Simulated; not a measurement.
Results of a calculation; reference values are marked as such.
Neutral oganesson, [Rn] 5f14 6d10 7s2 7p6. Level of theory: non-relativistic Kohn-Sham, exchange-only LDA, spin-polarised, spherical densities, point nucleus (a radial shooting solver on a logarithmic mesh with Libxc functionals). Every spin shell is full or empty, so the densities are truly spherical. Functionals are evaluated on that one density, not self-consistently. Rank these exchange functionals by their error against the exact value of the orbitals, and give that value: LDA, B88, revPBE, RPBE, PW91, PW86, OPTX, AM05, B86b, TPSS, Tao-Mo.

Answer. Exact: -645.552 hartree. From best to worst, with 100 (|E| - |E exact|)/|E exact| (equal figures are ties): PW91 0.00, B88 +0.01, B86b -0.06, RPBE -0.27, revPBE -0.30, TPSS -0.54, PW86 -0.54, Tao-Mo -0.84, OPTX +2.29, AM05 -3.08, LDA -3.22.

The run behind this took 0.3 s of wall time on one thread (processor not recorded).
